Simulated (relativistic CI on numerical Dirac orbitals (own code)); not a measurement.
**Slater and spin-orbit integrals, Cn LXXII**

Calculated at this level of theory: Dirac-Coulomb-Breit CI, orbitals from a KLI potential per configuration, a model potential for QED, unscaled Slater integrals (own radial code, finite nucleus).

Slater integrals F^k, G^k are unscaled and averaged over j, outside the closed core [Ar] 3d10; ζ comes from projecting the Hamiltonian with its Breit term on Σ l·s of the shell.

- 4s²4p⁶4d⁵: F^2(4d,4d) = 420880, F^4(4d,4d) = 286570, ζ(4d) = 506890 cm⁻¹; <r>(4d) = 0.2349, <r^2>(4d) = 0.06332 (bohr units).
- 4s²4p⁶4d⁴4f: F^2(4d,4d) = 420690, F^4(4d,4d) = 286440, ζ(4d) = 506500, F^2(4d,4f) = 427070, F^4(4d,4f) = 275850, G^1(4d,4f) = 402200, G^3(4d,4f) = 287420, G^5(4d,4f) = 214300, ζ(4f) = 114910 cm⁻¹; <r>(4d) = 0.235, <r^2>(4d) = 0.06339, <r>(4f) = 0.214, <r^2>(4f) = 0.05157 (bohr units).
- 4s²4p⁵4d⁶: ζ(4p) = 4.8364e+06, F^2(4d,4d) = 420850, F^4(4d,4d) = 286540, F^2(4p,4d) = 419950, G^1(4p,4d) = 511020, G^3(4p,4d) = 327400, ζ(4d) = 506200 cm⁻¹; <r>(4p) = 0.2317, <r^2>(4p) = 0.06141, <r>(4d) = 0.2349, <r^2>(4d) = 0.06332 (bohr units).

Q: Give the Racah parameters of the d shell in 4s²4p⁶4d⁵.

A: B = F²/49 − 5F⁴/441 = 5340 cm⁻¹ and C = 35F⁴/441 = 22743 cm⁻¹.

Averages of the first 9 configurations, taken without configuration mixing, which lowers the lowest level and can move excited configurations by several eV; other configurations of the list can lie among them:

| Configuration | Parity | States | Average energy above the lowest level (eV) |
| --- | --- | --- | --- |
| 4s²4p⁶4d⁵ | even | 252 | 317.7 |
| 4s²4p⁶4d⁴4f | odd | 2940 | 784.2 |
| 4s²4p⁵4d⁶ | odd | 1260 | 1049.7 |
| 4s4p⁶4d⁵4f | odd | 7056 | 2351.9 |
| 4p⁶4d⁷ | even | 120 | 3470.5 |
| 4p⁵4d⁸ | odd | 270 | 4197.7 |
| 4s²4p⁶4d³5s² | even | 120 | 3157.0 |
| 4s²4p⁶4d²4f5s² | odd | 630 | 3621.2 |
| 4s4p⁶4d³4f5s² | odd | 3360 | 5193.0 |

Cost: the run behind this took 0.87 s of wall time on one thread of Intel Xeon 6975P-C (Granite Rapids). The host was shared with other jobs, which can slow a run.
